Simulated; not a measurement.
`C[B](C)[ZnH]` + H₂ → `CBC` + `[ZnH2]`  (hydrogenolysis of a B–Zn bond)

Program: an electronic-structure code. Geometries: PBE0-D4/def2-TZVP. ΔE: electronic, gas phase. CBS: MP2 limit from def2 TZ/QZ plus the TZ coupled-cluster correction, frozen cores. This one scheme is used for every species. Functionals use def2-TZVPP. B3LYP here is the variant with VWN-RPA as its local correlation; programs differ in this. HSE06 is defined as in plane-wave codes. Scalar relativity is left out up to krypton.

```
             level  ΔE (kcal/mol)  difference from CCSD(T)/CBS
       LDA (SPW92)          -10.5                          1.0
            PBE-D4           -9.7                          1.8
         revPBE-D4           -9.2                          2.3
           BLYP-D4          -10.6                          0.9
         r2SCAN-D4          -11.8                         -0.3
            B97M-V          -15.0                         -3.5
           PBE0-D4          -11.8                         -0.3
          B3LYP-D4          -12.4                         -0.9
        r2SCAN0-D4          -13.1                         -1.6
          HSE06-D4          -11.9                         -0.4
          BHLYP-D4          -14.9                         -3.4
      CAM-B3LYP-D4          -14.2                         -2.7
           ωB97X-V          -13.4                         -1.9
           ωB97M-V          -13.0                         -1.5
            B2PLYP          -13.5                         -2.0
               PBE          -10.8                          0.7
            revPBE          -11.1                          0.4
              BLYP          -12.7                         -1.2
            r2SCAN          -12.1                         -0.6
             B3LYP          -14.1                         -2.6
           r2SCANh          -12.6                         -1.1
           r2SCAN0          -13.5                         -2.0
             HSE06          -12.8                         -1.3
         CAM-B3LYP          -15.2                         -3.7
           LC-ωPBE          -14.1                         -2.6
RPA@PBE/def2-TZVPP          -12.6                         -1.1
       HF/def2-SVP          -20.1                         -8.6
      MP2/def2-SVP          -11.8                         -0.3
     CCSD/def2-SVP          -13.2                         -1.7
  CCSD(T)/def2-SVP          -12.0                         -0.5
     HF/def2-TZVPP          -20.9                         -9.4
    MP2/def2-TZVPP          -11.6                         -0.1
SCS-MP2/def2-TZVPP          -13.3                         -1.8
   CCSD/def2-TZVPP          -14.0                         -2.5
     HF/def2-QZVPP          -20.9                         -9.4
    MP2/def2-QZVPP          -11.0                          0.5
SCS-MP2/def2-QZVPP          -12.7                         -1.2
      HF/CBS(def2)          -20.9                         -9.4
     MP2/CBS(def2)          -10.5                          1.0
    CCSD/CBS(def2)          -12.9                         -1.4
       CCSD(T)/CBS          -11.5                            0
```

Largest T1 diagnostic among the species: 0.016.

From r2SCAN to r2SCAN0 (25 % exact exchange), in def2-TZVPP and without D4, ΔE moves by −1.4 kcal/mol. Leaving LDA and LC-ωPBE aside and taking each functional with its dispersion term where it has one, the values spread over 5.9 kcal/mol, from B97M-V to revPBE-D4.

CCSD(T)/CBS has its own doubt, a few kJ/mol, so smaller differences from it don't rank the levels.

Wall-clock times of runs on species here (2 to 11 atoms): CCSD(T)/def2-QZVPP single point, 0.15 s on 2 threads; revPBE-D4/def2-TZVPP single point (4 runs), 0.1 to 2.7 s each on 2 to 4 threads; r2SCAN0-D4/def2-TZVPP single point (4 runs), 0.15 to 4.7 s each on 2 to 4 threads; r2SCAN-D4/def2-TZVPP single point (4 runs), 0.2 to 4.5 s each on 2 to 4 threads; wB97M-V/def2-TZVPP single point (4 runs), 0.15 to 11 s each on 2 to 4 threads; PBE0-D4/def2-TZVP vibrational analysis (4 runs), 0.15 s to 2.2 min each on 2 to 4 threads. The processor was Arm Neoverse V2 (where recorded). Some hosts were shared, and the program was a development build.
